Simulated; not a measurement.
## Abstraction of F: CHBrClF + Ge(CH3)F2 → CHBrCl + Ge(CH3)F3

Species: CHBrClF (bromochlorofluoromethane) `FC(Cl)Br`, singlet; Ge(CH3)F2, doublet; CHBrCl `Cl[CH]Br`, doublet; Ge(CH3)F3, singlet. A radical takes F: the energy is the difference in strength between the C–F bond broken and the Ge–F bond made.

Shapes, held fixed at every level: PBE0-D4/def2-TZVP. Programs: an electronic-structure code. The zero-point and thermal change to 298 K, harmonic and unscaled (PBE0-D4/def2-TZVP), is -4.6 kJ/mol.

(1) Estimate ΔH(298 K) of this reaction.

Results:

(1) The highest level, CCSD(T)/def2-TZVPP, gives ΔH(298 K) = -116.0 kJ/mol; the levels span -116.0 to -73.7. The column of differences is taken from that level and isn't an error. No measured value is set beside it here. Open shells run unrestricted. Relativity is left out for Br, Ge. Outer-core shells of Br, Ge are correlated, in sets that cover them unevenly. CCSD(T)/def2-TZVPP lies outside the range of all other levels here, so it shouldn't be taken on trust. Core time is wall time times threads, on shared x86 and Arm servers, and rough.

```json
{"level": "MP2/def2-SVP", "kind": "perturbation theory", "ΔH(298 K) (kJ/mol)": "-110.7", "less CCSD(T)/def2-TZVPP": "+5.3", "core time (sum over the molecules)": "–"}
{"level": "MP2/def2-TZVPP", "kind": "perturbation theory", "ΔH(298 K) (kJ/mol)": "-112.0", "less CCSD(T)/def2-TZVPP": "+4.0", "core time (sum over the molecules)": "–"}
{"level": "SPW92/def2-TZVPP", "kind": "LDA", "ΔH(298 K) (kJ/mol)": "-73.7", "less CCSD(T)/def2-TZVPP": "+42.3", "core time (sum over the molecules)": "10 s"}
{"level": "r2SCAN-D4/def2-TZVPP", "kind": "meta-GGA", "ΔH(298 K) (kJ/mol)": "-104.3", "less CCSD(T)/def2-TZVPP": "+11.7", "core time (sum over the molecules)": "46 s"}
{"level": "PBE0-D4/def2-TZVPP", "kind": "global hybrid", "ΔH(298 K) (kJ/mol)": "-97.0", "less CCSD(T)/def2-TZVPP": "+19.0", "core time (sum over the molecules)": "29 s"}
{"level": "wB97X-V/def2-TZVPP", "kind": "range-separated hybrid", "ΔH(298 K) (kJ/mol)": "-105.1", "less CCSD(T)/def2-TZVPP": "+10.9", "core time (sum over the molecules)": "74 s"}
{"level": "CCSD(T)/def2-TZVPP", "kind": "coupled cluster or CI", "ΔH(298 K) (kJ/mol)": "-116.0", "less CCSD(T)/def2-TZVPP": "0.0", "core time (sum over the molecules)": "8.1 min"}
```

Time and hardware: 28 timed runs behind this (inputs of 4 to 8 atoms) took 0.45 s to 2.2 min of wall time each (median 6 s), on 2 to 4 threads of AMD EPYC 7R13 or AMD EPYC 9R45 (where recorded), plus one NVIDIA H100 GPU for one of the runs. For example: PBE0-D4/def2-TZVPP single point (4 runs), 0.95 to 6.5 s each on 2 to 4 threads; r2SCAN-D4/def2-TZVPP single point (4 runs), 1.4 to 9 s each on 2 to 4 threads; wB97X-V/def2-TZVPP single point (4 runs), 2.1 to 18 s each on 2 to 4 threads; PBE0-D4/def2-TZVP vibrational analysis (4 runs), 41 s to 2.2 min each on 2 to 4 threads. Each time covers all that its run computed. Some hosts and some GPUs were shared, and the program was a development build.
